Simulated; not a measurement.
Reactions of `[CH3][Al]([CH3])[OH]`.

Program: an electronic-structure code. Geometries: PBE0-D4/def2-TZVP. ΔE: electronic, gas phase. CCSD(T)/CBS is the MP2 limit (def2-TZVPP, def2-QZVPP) plus CCSD(T) − MP2 in def2-TZVPP, frozen cores. This one scheme is used for every species, atoms too. Functionals use def2-TZVPP. B3LYP here is the variant with VWN-RPA as its local correlation; programs differ in this. Open shells (•) are unrestricted, without spin–orbit coupling. Spin–orbit coupling would lower the free atoms: a little for Cl. Elements past krypton have def2 core potentials. For Ga, In, Se, Sn, Zr outer-core shells are correlated without core-valence functions, so the limit isn't a true one: a few kJ/mol of doubt a bond, and 10 to 20 or more in all where bonds break to atoms. Scalar relativity is left out up to krypton. One conformer a species, not always the lowest. Close contacts that the SMILES don't draw, and that count in the energies: Ga···O 2.10 Å in `[CH3][Al]([OH])[Se][GaH2]`; O···B 1.68 Å in `BCO`.

```json
{"reaction": "`[CH3][Al]([CH3])[OH]` + `CCC(C)Cl` → `CC(C)C(C)Cl` + `[CH3][AlH][OH]`", "CCSD/CBS(def2) (kcal/mol)": "10.3", "HF/CBS(def2) (kcal/mol)": "10.9", "B3LYP-D4 (kcal/mol)": "11.0"}
{"reaction": "`[CH3][Al]([CH3])[OH]` + `[GaH2][SeH]` → `[CH3][Al]([OH])[Se][GaH2]` + CH₄", "CCSD/CBS(def2) (kcal/mol)": "-39.8", "HF/CBS(def2) (kcal/mol)": "-38.5", "B3LYP-D4 (kcal/mol)": "-37.8"}
{"reaction": "`[CH3][Al]([CH3])[OH]` + `B[CH2][SnH3]` → `[CH3][Al]([CH3])[SnH3]` + `BCO`", "CCSD/CBS(def2) (kcal/mol)": "52.2", "HF/CBS(def2) (kcal/mol)": "54.6", "B3LYP-D4 (kcal/mol)": "50.3"}
{"reaction": "`[CH3][Al]([CH3])[OH]` + `[OH][In]([F])[CH2]F` → `[CH3][Al]([OH])[CH2]F` + `[CH3][In]([OH])[F]`", "CCSD/CBS(def2) (kcal/mol)": "-1.5", "HF/CBS(def2) (kcal/mol)": "-1.5", "B3LYP-D4 (kcal/mol)": "-0.6"}
{"reaction": "`[CH3][Al]([CH3])[OH]` + `C#[C][Zr]([F])([F])[F]` → `C#[C][Al]([CH3])[CH3]` + `[OH][Zr]([F])([F])[F]`", "CCSD/CBS(def2) (kcal/mol)": "-7.9", "HF/CBS(def2) (kcal/mol)": "-8.2", "B3LYP-D4 (kcal/mol)": "-7.4"}
{"reaction": "`[CH3][Al]([CH3])[OH]` + Cl• → `[CH2][Al]([CH3])[OH]`• + HCl", "CCSD/CBS(def2) (kcal/mol)": "-1.9", "HF/CBS(def2) (kcal/mol)": "0.2", "B3LYP-D4 (kcal/mol)": "-1.3"}
{"reaction": "`[CH3][Al]([CH3])[OH]` + CH₃OH → `C[O][Al]([CH3])[OH]` + CH₄", "CCSD/CBS(def2) (kcal/mol)": "-34.4", "HF/CBS(def2) (kcal/mol)": "-37.1", "B3LYP-D4 (kcal/mol)": "-35.3"}
{"reaction": "`[CH3][Al]([CH3])[OH]` + `[Cl][Ga-]1([Cl])[O]C=CC=[O+]1` → `[CH3][Al-]1([OH])[O]C=CC=[O+]1` + `[CH3][Ga]([Cl])[Cl]`", "CCSD/CBS(def2) (kcal/mol)": "-24.8", "HF/CBS(def2) (kcal/mol)": "-23.7", "B3LYP-D4 (kcal/mol)": "-24.4"}
{"reaction": "`[CH3][Al]([CH3])[OH]` + `O[Si](O)(F)[SiH3]` → `[CH3][Al]([OH])[OH]` + `C[Si](O)(F)[SiH3]`", "CCSD/CBS(def2) (kcal/mol)": "-6.8", "HF/CBS(def2) (kcal/mol)": "-5.8", "B3LYP-D4 (kcal/mol)": "-6.9"}
{"reaction": "`[CH3][Al]([CH3])[OH]` + `[SiH3][BH][GaH2]` → `[CH3][Al]([CH3])[BH][SiH3]` + `[OH][GaH2]`", "CCSD/CBS(def2) (kcal/mol)": "23.1", "HF/CBS(def2) (kcal/mol)": "22.0", "B3LYP-D4 (kcal/mol)": "22.8"}
```

Give the CCSD(T)/CBS values in the same order. (Estimate.)

The calculation gave: 10.0, -40.4, 51.7, -1.3, -7.6, -2.0, -34.1, -24.3, -6.8, 22.7 kcal/mol.

Largest T1 diagnostic: 0.017, for `C#[C][Zr]([F])([F])[F]`.

Wall times of runs on species here (2 to 17 atoms): PBE0-D4/def2-TZVPP single point (29 runs), 0.2 to 13 s each on 2 to 4 threads, plus one NVIDIA H100 GPU for 4 of the runs; B3LYP-D4/def2-TZVPP single point (29 runs), 0.25 to 16 s each on 2 to 4 threads, plus one NVIDIA H100 GPU for 4 of the runs; CCSD(T)/def2-QZVPP single point (4 runs), 0.95 to 87 s each on 2 threads, plus one NVIDIA H100 GPU for one of the runs; PBE0-D4/def2-TZVP relaxation (29 runs), 0.65 s to 2 min each on 2 to 4 threads, plus one NVIDIA H100 GPU for 4 of the runs; CCSD(T)/def2-TZVPP single point (29 runs), 0.25 s to 4.9 min each on 2 to 4 threads, plus one NVIDIA H100 GPU for 4 of the runs; PBE0-D4/def2-TZVP vibrational analysis (24 runs), 1.5 s to 4.7 min each on 2 to 4 threads, plus one NVIDIA H100 GPU for 3 of the runs. They ran on various AMD EPYC, Arm Neoverse and Intel Xeon processors (where recorded). Some hosts and some GPUs were shared, so the times are rough. The program was a development build.
